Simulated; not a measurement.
Nudged elastic band run: C2H3AlO2

The input (input.yaml):

```yaml
crystal:
  periodic: [false, false, false]
  atoms:
    - { symbol: C, position_ang: [1.549693, 1.125527, 0.458927] }
    - { symbol: C, position_ang: [0.578258, 0.239516, 0.193257] }
    - { symbol: O, position_ang: [0.575145, -1.17769, 0.427034] }
    - { symbol: Al, position_ang: [-0.960822, -0.709554, -0.303458] }
    - { symbol: O, position_ang: [-2.399416, -1.484154, -0.786722] }
    - { symbol: H, position_ang: [2.499434, 0.797231, 0.916681] }
    - { symbol: H, position_ang: [1.413039, 2.190791, 0.224328] }
    - { symbol: H, position_ang: [-3.163131, -1.038666, -1.185848] }
basis:
  gaussian: { orbitals: def2-SVP }
hamiltonian:
  xc: revpbe
  dispersion: d4
neb:
  order_check: false
  images: 7
  f_tol: 0.05
  max_iterations: 60
  final_atoms:
    - { symbol: C, position_ang: [1.55146189, 1.12506173, 0.45743846] }
    - { symbol: C, position_ang: [0.57818139, 0.24107942, 0.19121741] }
    - { symbol: O, position_ang: [0.56787416, -1.17383465, 0.43884061] }
    - { symbol: Al, position_ang: [-0.96088674, -0.70783216, -0.30660843] }
    - { symbol: O, position_ang: [-2.39924314, -1.48475076, -0.78690148] }
    - { symbol: H, position_ang: [1.42208378, 2.18892557, 0.21262171] }
    - { symbol: H, position_ang: [2.49522, 0.79653107, 0.92717793] }
    - { symbol: H, position_ang: [-3.16249134, -1.04217922, -1.18958722] }
  initial_path:
    images:
      - { positions_ang: [[1.549693, 1.125527, 0.458927], [0.578258, 0.239516, 0.193257], [0.575145, -1.17769, 0.427034], [-0.960822, -0.709554, -0.303458], [-2.399416, -1.484154, -0.786722], [2.499434, 0.797231, 0.916681], [1.413039, 2.190791, 0.224328], [-3.163131, -1.038666, -1.185848]] }
      - { positions_ang: [[1.52716273, 1.10123238, 0.4119265], [0.58342587, 0.19040955, 0.25053713], [0.4704479, -1.16132185, 0.63322119], [-0.89740831, -0.75343963, -0.26994927], [-2.33181029, -1.44529733, -0.92936877], [2.4709106, 0.83772243, 0.64036111], [1.35961928, 2.1499258, 0.35218154], [-3.09014779, -0.97623035, -1.14471043]] }
      - { positions_ang: [[1.50463246, 1.07693777, 0.364926], [0.58859375, 0.14130311, 0.30781726], [0.3657508, -1.14495371, 0.83940837], [-0.83399462, -0.79732526, -0.23644053], [-2.26420458, -1.40644067, -1.07201554], [2.4423872, 0.87821386, 0.36404122], [1.30619957, 2.10906059, 0.48003507], [-3.01716458, -0.91379469, -1.10357287]] }
      - { positions_ang: [[1.48210219, 1.05264315, 0.31792551], [0.59376162, 0.09219666, 0.36509739], [0.2610537, -1.12858556, 1.04559556], [-0.77058093, -0.84121089, -0.2029318], [-2.19659887, -1.367584, -1.2146623], [2.41386381, 0.91870529, 0.08772133], [1.25277985, 2.06819539, 0.60788861], [-2.94418138, -0.85135904, -1.0624353]] }
      - { positions_ang: [[1.45957192, 1.02834854, 0.27092501], [0.59892949, 0.04309022, 0.42237753], [0.1563566, -1.11221741, 1.25178275], [-0.70716723, -0.88509652, -0.16942306], [-2.12899316, -1.32872733, -1.35730907], [2.38534041, 0.95919672, -0.18859856], [1.19936014, 2.02733019, 0.73574215], [-2.87119817, -0.78892339, -1.02129773]] }
      - { positions_ang: [[1.48254441, 1.05252684, 0.31755337], [0.59374247, 0.09258752, 0.3645875], [0.25923599, -1.12762172, 1.04854721], [-0.77059711, -0.84078043, -0.2037194], [-2.19655566, -1.36773319, -1.21470717], [2.14452625, 1.26662893, -0.08829349], [1.5233251, 1.71963041, 0.78360109], [-2.94402146, -0.85223735, -1.0633701]] }
      - { positions_ang: [[1.5055169, 1.07670514, 0.36418173], [0.58855544, 0.14208482, 0.30679747], [0.36211538, -1.14302603, 0.84531168], [-0.83402699, -0.79646434, -0.23801574], [-2.26411815, -1.40673905, -1.07210527], [1.9037121, 1.57406114, 0.01201158], [1.84729007, 1.41193063, 0.83146004], [-3.01684476, -0.9155513, -1.10544248]] }
      - { positions_ang: [[1.5284894, 1.10088343, 0.41081009], [0.58336842, 0.19158212, 0.24900744], [0.46499477, -1.15843034, 0.64207615], [-0.89745686, -0.75214825, -0.27231208], [-2.33168065, -1.44574491, -0.92950337], [1.66289794, 1.88149336, 0.11231664], [2.17125503, 1.10423085, 0.87931898], [-3.08966805, -0.97886526, -1.14751485]] }
      - { positions_ang: [[1.55146189, 1.12506173, 0.45743846], [0.57818139, 0.24107942, 0.19121741], [0.56787416, -1.17383465, 0.43884061], [-0.96088674, -0.70783216, -0.30660843], [-2.39924314, -1.48475076, -0.78690148], [1.42208378, 2.18892557, 0.21262171], [2.49522, 0.79653107, 0.92717793], [-3.16249134, -1.04217922, -1.18958722]] }
```

Launched with:

```bash
$ dft run input.yaml --threads 1 --pin off --max-ram 2048MiB --backend cpu --events-out ev --progress --plain --runs-dir out
```

Output, in part (warnings, iteration lines, the closing report on the highest movable image, with atoms numbered from 0):

```
NEB end point (image 0): max|allowed force component| = 7.155e-3 eV/Å (the criterion of neb.relax_end_points is 1.000e-2)
NEB end point (image 8): max|allowed force component| = 1.261e-2 eV/Å (the criterion of neb.relax_end_points is 1.000e-2)
NEB iter   1: max|band force component| = 5.218e1 eV/Å  barrier→ = 16.6796 eV  barrier← = 16.6796 eV  Δτ_max = 0.2000 Å  (525 SCF iters)
NEB iter   2: max|band force component| = 7.221e0 eV/Å  barrier→ = 4.0883 eV  barrier← = 4.0883 eV  Δτ_max = 0.1995 Å  (278 SCF iters)
NEB iter   3: max|band force component| = 5.105e0 eV/Å  barrier→ = 2.7390 eV  barrier← = 2.7390 eV  Δτ_max = 0.1769 Å  (275 SCF iters)
NEB iter   4: max|band force component| = 2.337e0 eV/Å  barrier→ = 2.3089 eV  barrier← = 2.3088 eV  Δτ_max = 0.1886 Å  (231 SCF iters)
NEB iter   5: max|band force component| = 9.580e-1 eV/Å  barrier→ = 1.9726 eV  barrier← = 1.9725 eV  Δτ_max = 0.1290 Å  (232 SCF iters)
NEB iter   6: max|band force component| = 7.452e-1 eV/Å  barrier→ = 1.8456 eV  barrier← = 1.8456 eV  Δτ_max = 0.1901 Å  (233 SCF iters)
NEB iter   7: max|band force component| = 1.054e0 eV/Å  barrier→ = 1.6452 eV  barrier← = 1.6452 eV  Δτ_max = 0.0992 Å  (229 SCF iters)
NEB iter   8: max|band force component| = 7.346e-1 eV/Å  barrier→ = 1.5303 eV  barrier← = 1.5302 eV  Δτ_max = 0.0989 Å  (218 SCF iters)
NEB iter   9: max|band force component| = 8.323e-1 eV/Å  barrier→ = 1.4023 eV  barrier← = 1.4023 eV  Δτ_max = 0.0987 Å  (223 SCF iters)
NEB iter  10: max|band force component| = 9.559e-1 eV/Å  barrier→ = 1.2952 eV  barrier← = 1.2951 eV  Δτ_max = 0.0980 Å  (219 SCF iters)
NEB iter  11: max|band force component| = 7.546e-1 eV/Å  barrier→ = 1.1792 eV  barrier← = 1.1792 eV  Δτ_max = 0.0985 Å  (221 SCF iters)
NEB iter  12: max|band force component| = 8.995e-1 eV/Å  barrier→ = 1.0790 eV  barrier← = 1.0789 eV  Δτ_max = 0.0496 Å  (222 SCF iters)
NEB iter  13: max|band force component| = 8.138e-1 eV/Å  barrier→ = 1.0091 eV  barrier← = 1.0090 eV  Δτ_max = 0.0987 Å  (227 SCF iters)
NEB iter  14: max|band force component| = 9.271e-1 eV/Å  barrier→ = 0.8748 eV  barrier← = 0.8748 eV  Δτ_max = 0.0985 Å  (228 SCF iters)
NEB iter  15: max|band force component| = 9.810e-1 eV/Å  barrier→ = 0.7784 eV  barrier← = 0.7784 eV  Δτ_max = 0.1979 Å  (233 SCF iters)
NEB iter  16: max|band force component| = 1.628e0 eV/Å  barrier→ = 0.6159 eV  barrier← = 0.6158 eV  Δτ_max = 0.1001 Å  (253 SCF iters)
NEB iter  17: max|band force component| = 6.764e-1 eV/Å  barrier→ = 0.6627 eV  barrier← = 0.6627 eV  Δτ_max = 0.1989 Å  (230 SCF iters)
NEB iter  18: max|band force component| = 2.411e0 eV/Å  barrier→ = 0.6711 eV  barrier← = 0.6711 eV  Δτ_max = 0.1011 Å  (248 SCF iters)
NEB iter  19: max|band force component| = 3.172e0 eV/Å  barrier→ = 0.6084 eV  barrier← = 0.6084 eV  Δτ_max = 0.0516 Å  (237 SCF iters)
NEB iter  20: max|band force component| = 1.013e0 eV/Å  barrier→ = 0.5626 eV  barrier← = 0.5625 eV  Δτ_max = 0.1008 Å  (218 SCF iters)
NEB iter  21: max|band force component| = 8.034e-1 eV/Å  barrier→ = 0.4861 eV  barrier← = 0.4861 eV  Δτ_max = 0.1005 Å  (238 SCF iters)
NEB iter  22: max|band force component| = 6.799e-1 eV/Å  barrier→ = 0.3916 eV  barrier← = 0.3916 eV  Δτ_max = 0.1025 Å  (227 SCF iters)
NEB iter  23: max|band force component| = 2.546e0 eV/Å  barrier→ = 0.3997 eV  barrier← = 0.3997 eV  Δτ_max = 0.0509 Å  (228 SCF iters)
NEB iter  24: max|band force component| = 5.924e-1 eV/Å  barrier→ = 0.3951 eV  barrier← = 0.3951 eV  Δτ_max = 0.1001 Å  (217 SCF iters)
NEB iter  25: max|band force component| = 4.113e-1 eV/Å  barrier→ = 0.4022 eV  barrier← = 0.4022 eV  CI = image 7  Δτ_max = 0.1001 Å  (222 SCF iters)
NEB iter  26: max|band force component| = 7.599e-1 eV/Å  barrier→ = 0.4567 eV  barrier← = 0.4567 eV  CI = image 7  Δτ_max = 0.0514 Å  (228 SCF iters)
NEB iter  27: max|band force component| = 8.782e-1 eV/Å  barrier→ = 0.4649 eV  barrier← = 0.4649 eV  CI = image 7  Δτ_max = 0.0510 Å  (215 SCF iters)
NEB iter  28: max|band force component| = 5.947e-1 eV/Å  barrier→ = 0.4529 eV  barrier← = 0.4528 eV  CI = image 7  Δτ_max = 0.0510 Å  (218 SCF iters)
NEB iter  29: max|band force component| = 5.040e-1 eV/Å  barrier→ = 0.4423 eV  barrier← = 0.4423 eV  CI = image 7  Δτ_max = 0.0513 Å  (218 SCF iters)
NEB iter  30: max|band force component| = 2.333e-1 eV/Å  barrier→ = 0.4358 eV  barrier← = 0.4357 eV  CI = image 7  Δτ_max = 0.1008 Å  (219 SCF iters)
NEB iter  31: max|band force component| = 4.485e-1 eV/Å  barrier→ = 0.4318 eV  barrier← = 0.4318 eV  CI = image 7  Δτ_max = 0.0502 Å  (222 SCF iters)
NEB iter  32: max|band force component| = 3.537e-1 eV/Å  barrier→ = 0.4312 eV  barrier← = 0.4312 eV  CI = image 7  Δτ_max = 0.0509 Å  (219 SCF iters)
NEB iter  33: max|band force component| = 4.075e-1 eV/Å  barrier→ = 0.4308 eV  barrier← = 0.4308 eV  CI = image 7  Δτ_max = 0.0252 Å  (218 SCF iters)
NEB iter  34: max|band force component| = 3.650e-1 eV/Å  barrier→ = 0.4307 eV  barrier← = 0.4307 eV  CI = image 7  Δτ_max = 0.0252 Å  (223 SCF iters)
NEB iter  35: max|band force component| = 1.888e-1 eV/Å  barrier→ = 0.4307 eV  barrier← = 0.4307 eV  CI = image 7  Δτ_max = 0.0250 Å  (215 SCF iters)
NEB iter  36: max|band force component| = 2.217e-1 eV/Å  barrier→ = 0.4307 eV  barrier← = 0.4307 eV  CI = image 7  Δτ_max = 0.0250 Å  (216 SCF iters)
NEB iter  37: max|band force component| = 2.541e-1 eV/Å  barrier→ = 0.4307 eV  barrier← = 0.4307 eV  CI = image 7  Δτ_max = 0.0250 Å  (212 SCF iters)
NEB iter  38: max|band force component| = 2.853e-1 eV/Å  barrier→ = 0.4307 eV  barrier← = 0.4307 eV  CI = image 7  Δτ_max = 0.0250 Å  (206 SCF iters)
NEB iter  39: max|band force component| = 3.090e-1 eV/Å  barrier→ = 0.4307 eV  barrier← = 0.4307 eV  CI = image 7  Δτ_max = 0.0251 Å  (209 SCF iters)
NEB iter  40: max|band force component| = 3.090e-1 eV/Å  barrier→ = 0.4307 eV  barrier← = 0.4307 eV  CI = image 7  Δτ_max = 0.0498 Å  (206 SCF iters)
NEB iter  41: max|band force component| = 3.284e-1 eV/Å  barrier→ = 0.4307 eV  barrier← = 0.4307 eV  CI = image 7  Δτ_max = 0.0502 Å  (206 SCF iters)
NEB iter  42: max|band force component| = 3.892e-1 eV/Å  barrier→ = 0.4307 eV  barrier← = 0.4307 eV  CI = image 7  Δτ_max = 0.0252 Å  (210 SCF iters)
NEB iter  43: max|band force component| = 3.855e-1 eV/Å  barrier→ = 0.4307 eV  barrier← = 0.4307 eV  CI = image 7  Δτ_max = 0.0251 Å  (208 SCF iters)
NEB iter  44: max|band force component| = 3.716e-1 eV/Å  barrier→ = 0.4307 eV  barrier← = 0.4307 eV  CI = image 7  Δτ_max = 0.0250 Å  (206 SCF iters)
NEB iter  45: max|band force component| = 3.606e-1 eV/Å  barrier→ = 0.4307 eV  barrier← = 0.4307 eV  CI = image 7  Δτ_max = 0.0500 Å  (206 SCF iters)
NEB iter  46: max|band force component| = 2.940e-1 eV/Å  barrier→ = 0.4307 eV  barrier← = 0.4307 eV  CI = image 7  Δτ_max = 0.1030 Å  (207 SCF iters)
NEB iter  47: max|band force component| = 3.873e-1 eV/Å  barrier→ = 0.4307 eV  barrier← = 0.4307 eV  CI = image 7  Δτ_max = 0.0506 Å  (210 SCF iters)
NEB iter  48: max|band force component| = 3.663e-1 eV/Å  barrier→ = 0.4307 eV  barrier← = 0.4307 eV  CI = image 7  Δτ_max = 0.0503 Å  (204 SCF iters)
NEB iter  49: max|band force component| = 2.138e-1 eV/Å  barrier→ = 0.4307 eV  barrier← = 0.4307 eV  CI = image 7  Δτ_max = 0.0507 Å  (203 SCF iters)
NEB iter  50: max|band force component| = 1.715e-1 eV/Å  barrier→ = 0.4307 eV  barrier← = 0.4307 eV  CI = image 7  Δτ_max = 0.0506 Å  (205 SCF iters)
NEB iter  51: max|band force component| = 6.772e-2 eV/Å  barrier→ = 0.4307 eV  barrier← = 0.4307 eV  CI = image 7  Δτ_max = 0.1011 Å  (205 SCF iters)
NEB iter  52: max|band force component| = 3.105e-1 eV/Å  barrier→ = 0.4307 eV  barrier← = 0.4307 eV  CI = image 7  Δτ_max = 0.0511 Å  (215 SCF iters)
NEB iter  53: max|band force component| = 7.054e-2 eV/Å  barrier→ = 0.4307 eV  barrier← = 0.4307 eV  CI = image 7  Δτ_max = 0.1002 Å  (210 SCF iters)
NEB iter  54: max|band force component| = 2.610e-1 eV/Å  barrier→ = 0.4307 eV  barrier← = 0.4307 eV  CI = image 7  Δτ_max = 0.0502 Å  (207 SCF iters)
NEB iter  55: max|band force component| = 1.080e-1 eV/Å  barrier→ = 0.4307 eV  barrier← = 0.4307 eV  CI = image 7  Δτ_max = 0.0500 Å  (207 SCF iters)
NEB iter  56: max|band force component| = 1.170e-1 eV/Å  barrier→ = 0.4307 eV  barrier← = 0.4307 eV  CI = image 7  Δτ_max = 0.0252 Å  (200 SCF iters)
NEB iter  57: max|band force component| = 1.745e-1 eV/Å  barrier→ = 0.4307 eV  barrier← = 0.4307 eV  CI = image 7  Δτ_max = 0.0126 Å  (203 SCF iters)
NEB iter  58: max|band force component| = 5.891e-2 eV/Å  barrier→ = 0.4307 eV  barrier← = 0.4307 eV  CI = image 7  Δτ_max = 0.0126 Å  (203 SCF iters)
NEB iter  59: max|band force component| = 3.029e-2 eV/Å  barrier→ = 0.4307 eV  barrier← = 0.4307 eV  CI = image 7  Δτ_max = 0.0000 Å  (409 SCF iters)
Total energy: -12803.69631961 eV, -470.5271610885 hartree
Atom 0 at     1.577300     1.043045     0.446798 Å, force     0.000013     0.000016    -0.000001 eV/Å
Atom 1 at     0.688232     0.028959     0.388946 Å, force    -0.000026    -0.000015    -0.000009 eV/Å
Atom 2 at     0.383423    -1.133472     0.758787 Å, force     0.000005    -0.000004     0.000004 eV/Å
Atom 3 at    -1.110237    -0.129601    -0.633342 Å, force     0.000001    -0.000002     0.000008 eV/Å
Atom 4 at    -2.266447    -1.410720    -0.726566 Å, force     0.000002     0.000014    -0.000006 eV/Å
Atom 5 at     1.416073     1.978058    -0.098833 Å, force     0.000000    -0.000000    -0.000001 eV/Å
Atom 6 at     2.481314     0.904766     1.064917 Å, force     0.000005    -0.000000     0.000004 eV/Å
Atom 7 at    -3.077458    -1.338034    -1.256509 Å, force     0.000000    -0.000009     0.000001 eV/Å
Dipole moment:    -0.460881     0.300457    -0.425106 e Å
```

The forces met the threshold. The profile has 2 maxima (images 1, 7) with wells between them (image 4): this band takes more than one step, which may be the mechanism or a detour left from its start path. A vibrational analysis at the climbing image gives one clearly imaginary mode, 161i cm⁻¹: a first-order saddle point.

Final band (atoms are numbered from 1 in the order of the input):

```json
{"image": "0", "path coordinate (Å)": "0.00", "energy (eV)": "0.00", "angle C1–C2–O3 (°)": "128"}
{"image": "1", "path coordinate (Å)": "1.38", "energy (eV)": "0.10", "angle C1–C2–O3 (°)": "138"}
{"image": "2", "path coordinate (Å)": "2.76", "energy (eV)": "0.08", "angle C1–C2–O3 (°)": "178"}
{"image": "3", "path coordinate (Å)": "4.14", "energy (eV)": "0.05", "angle C1–C2–O3 (°)": "179"}
{"image": "4", "path coordinate (Å)": "5.52", "energy (eV)": "0.05", "angle C1–C2–O3 (°)": "180"}
{"image": "5", "path coordinate (Å)": "6.90", "energy (eV)": "0.06", "angle C1–C2–O3 (°)": "180"}
{"image": "6", "path coordinate (Å)": "8.27", "energy (eV)": "0.07", "angle C1–C2–O3 (°)": "178"}
{"image": "7", "path coordinate (Å)": "9.65", "energy (eV)": "0.43", "angle C1–C2–O3 (°)": "147"}
{"image": "8", "path coordinate (Å)": "10.49", "energy (eV)": "0.00", "angle C1–C2–O3 (°)": "128"}
```

The run took 17 min on 1 thread of Intel(R) Xeon(R) Processor @ 2.70GHz (shared host), peak memory 0.17 GiB.
